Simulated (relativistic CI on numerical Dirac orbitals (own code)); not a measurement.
# Np⁵⁺: M4,5 absorption edge

Computed with this model: Dirac-Coulomb-Breit CI, KLI orbitals optimised for each configuration, QED by a radiative potential, multiplet model of core-to-valence dipole absorption, unscaled Slater integrals; configurations [Rn] 5f2 → [Ar] 3d9 4s2 4p6 4d10 4f14 5s2 5p6 5d10 5f3 6s2 6p6; 300 K; Lorentzian 4.5 eV and Gaussian 0.5 eV FWHM. Energies are those of the free ion, without screening or charge transfer. The branching ratio is the share of the lower-energy edge in the whole absorption, uncertain by about 0.02 where the edges overlap. S is read from ⟨S²⟩ = S(S + 1).

Computed curve for free ion, scaled to 100 at the maximum (points under 2 are left out and the grid is thinned):

| Energy (eV) | Intensity |
| --- | --- |
| 3654.5 | 2.0 |
| 3656.0 | 2.5 |
| 3657.5 | 3.0 |
| 3659.0 | 3.8 |
| 3660.5 | 4.9 |
| 3661.5 | 6.0 |
| 3663.0 | 8.3 |
| 3664.5 | 12.3 |
| 3666.0 | 19.7 |
| 3667.5 | 32.8 |
| 3669.0 | 54.7 |
| 3670.5 | 86.8 |
| 3672.0 | 97.8 |
| 3673.5 | 64.5 |
| 3675.0 | 34.9 |
| 3676.0 | 23.7 |
| 3677.5 | 14.4 |
| 3679.0 | 9.6 |
| 3680.5 | 6.8 |
| 3682.0 | 5.0 |
| 3683.5 | 3.9 |
| 3685.0 | 3.1 |
| 3686.5 | 2.5 |
| 3688.0 | 2.1 |
| 3844.0 | 2.5 |
| 3845.0 | 3.1 |
| 3846.5 | 4.5 |
| 3848.0 | 6.9 |
| 3849.5 | 11.7 |
| 3851.0 | 21.2 |
| 3852.5 | 33.1 |
| 3854.0 | 37.3 |
| 3855.5 | 31.8 |
| 3857.0 | 22.1 |
| 3858.5 | 13.5 |
| 3859.5 | 9.6 |
| 3861.0 | 6.0 |
| 3862.5 | 4.1 |
| 3864.0 | 3.0 |
| 3865.5 | 2.2 |

The ground state has S = 0.94, and the centroid lies at 3727.46 eV.
